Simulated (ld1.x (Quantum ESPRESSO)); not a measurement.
## Scattering properties, TM potential for Ta

ld1.x (Quantum ESPRESSO) 7.5 input, shortened:

```
&input
   title='Ta', zed=73., rel=1, dft='PBESOL', iswitch=3,
   config='[Xe] 4f14 5d3 6s1.5 6p0.5'
 /
 &inputp
   pseudotype=2, tm=.true., lloc=0,
   nlcc=.false.
 /
4
6P  2  1   0.50   0.00  4.15  4.15  0.0
5D  3  2   3.00   0.00  2.55  2.55  0.0
4F  4  3  14.00   0.00  0.95  0.95  0.0
6S  1  0   1.50   0.00  2.20  2.20  0.0
 &test
   configts(1)='4f14 5d3 6s1.5 6p0.5'
 /
```

The phase is arctan(r·u′/u) with u = r·R(r), unwrapped; energies in Ry, scanned from -4 to 5 Ry. A pole is an energy at which the radial function vanishes at the test radius. The pseudo phase is shifted by a multiple of π to meet the all-electron one at the reference energy, and phase errors are pseudo minus all-electron; the curves can meet again beyond the range given. Levels narrower than the energy grid can be missing from the lists of poles. Where the grid stepped over a known ghost or core level, its pole and its step of π were put in at the level’s energy.

Problem. For each channel, where are the poles, and over which energies does the pseudopotential scatter like the atom?

Solution.

```csv
channel,radius (bohr),reference energy (Ry),"poles, all-electron","poles, pseudo",unbroken range about the reference energy with phases within 0.05 rad,phase error 1 Ry above the reference energy (rad)
s,4.50,-0.44,"-0.21, 2.32","-0.21, 1.76, 3.54",below 0.5,-0.061
p,4.50,-0.13,"-2.96, 0.41, 3.15","0.40, 2.78",-3.0 to 1.1,-0.022
d,4.50,-0.32,"-0.26, 1.57, 4.65","-0.26, 1.66",below 0.4,+0.087
f,4.50,-1.88,"1.38, 3.60","1.62, 4.81",below 0.4,+0.000
```

Phases in the d channel:

```
E (Ry)  all-electron  pseudo
 -4.00         1.459   1.459
 -3.52         1.452   1.452
 -3.04         1.442   1.442
 -2.56         1.431   1.431
 -2.08         1.415   1.415
 -1.60         1.392   1.392
 -1.12         1.354   1.354
 -0.64         1.255   1.255
 -0.16        -1.744  -1.743
  0.32        -2.208  -2.188
  0.80        -4.244  -4.192
  1.28        -4.633  -4.613
  1.76        -4.753  -4.731
  2.24        -4.864  -4.821
  2.72        -5.210  -4.977
  3.20        -7.400  -6.131
  3.68        -7.720  -7.582
  4.16        -7.805  -7.744
  4.64        -7.853  -7.807
```

The run behind this took 8.8 s on one thread (processor not recorded).
